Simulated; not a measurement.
Reaction (substitution at a C–C bond): `CC1BN1` + `C[NH][GeH3]` → `C[N](C)[GeH3]` + `B1CN1`

Program: an electronic-structure code. Geometries: PBE0-D4/def2-TZVP. ΔE: electronic, gas phase. CBS: MP2 limit from def2 TZ/QZ plus the TZ coupled-cluster correction, frozen cores. This one scheme is used for every species. DFT in def2-TZVPP. For Ge outer-core shells are correlated without core-valence functions, which leaves a few kJ/mol of doubt a bond. Scalar relativity is left out up to krypton.

`CC1BN1`:

```xyz
10

C     0.017    1.242    0.303
C    -0.444   -0.067   -0.282
B    -0.200   -1.457    0.391
N     0.567   -1.068   -0.641
H     0.412    1.919   -0.463
H    -0.816    1.753    0.793
H     0.800    1.089    1.051
H    -1.251    0.042   -1.009
H    -0.388   -2.320    1.179
H     1.302   -1.134   -1.322
```

`C[NH][GeH3]`:

Z-matrix (Å, degrees):
```
C
N 1 1.450
H 1 1.100 2 114.8
H 1 1.094 2 110.2 3 121.9
H 1 1.094 2 109.5 3 -120.8
Ge 2 1.838 1 118.0 3 67.0
H 2 1.010 1 111.6 3 -66.0
H 6 1.549 2 113.3 1 -56.3
H 6 1.536 2 107.2 1 -177.3
H 6 1.537 2 107.0 1 63.0
```

`C[N](C)[GeH3]`:

Cartesian coordinates in Å:
```
C -0.793 0.506 -1.134
N 0.224 -0.098 -0.307
C -0.074 -1.471 0.022
Ge 0.922 0.943 1.040
H -1.788 0.539 -0.656
H -0.901 -0.059 -2.067
H -0.514 1.529 -1.399
H -0.171 -2.062 -0.897
H -1.011 -1.596 0.591
H 0.737 -1.909 0.609
H 1.354 2.273 0.403
H 2.116 0.177 1.628
H -0.102 1.230 2.169
```

`B1CN1`:

```xyz
7

B    -0.051    0.824   -0.480
C    -0.541   -0.405    0.349
N     0.827   -0.115   -0.097
H    -0.178    1.846   -1.063
H    -0.732   -0.331    1.419
H    -1.040   -1.250   -0.125
H     1.716   -0.569   -0.004
```

| level | ΔE (kJ/mol) |
| --- | --- |
| BLYP-D4 | 29.9 |
| CAM-B3LYP-D4 | 32.0 |
| RPA@PBE/def2-TZVPP | 29.2 |
| MP2/def2-SVP | 30.2 |

Q: What does CCSD(T)/CBS give? (Best estimate.)

A: The calculation gave: +33.4 kJ/mol. The listed levels differ from it by -3.5, -1.4, -4.2, -3.2 kJ/mol.

Largest T1 diagnostic among the species: 0.013.

In def2-TZVPP, CCSD(T) changes the Hartree–Fock value by −4.5 kJ/mol (the triples alone add −0.9 kJ/mol) and MP2 changes it by −4.2 kJ/mol. Leaving LDA and LC-ωPBE aside and taking each functional with its dispersion term where it has one, the values, not all of them listed here, spread over 4.7 kJ/mol, from BLYP-D4 to PBE-QIDH. LDA lies −4.3 kJ/mol from PBE without D4. At CCSD(T), def2-SVP lies −5.0 kJ/mol from the extrapolated value and def2-TZVPP −1.5 kJ/mol.

CCSD(T)/CBS has its own doubt, a few kJ/mol and more with outer-core shells, so smaller differences from it don't rank the levels.

Wall-clock times of runs on species here (7 to 13 atoms): BLYP-D4/def2-TZVPP single point (4 runs), 0.9 to 2.9 s each; PBE0-D4/def2-TZVPP single point (4 runs), 1.1 to 4 s each; CAM-B3LYP-D4/def2-TZVPP single point (4 runs), 1.1 to 6 s each; CCSD(T)/def2-SVP single point (4 runs), 0.65 to 11 s each; PBE0-D4/def2-TZVP relaxation (4 runs), 7 to 31 s each; PBE0-D4/def2-TZVP vibrational analysis (4 runs), 29 s to 3.4 min each. They ran on 2 to 4 threads of Arm Neoverse V1 or Intel Xeon Platinum 8581C (where recorded). Some hosts were shared, and the program was a development build.
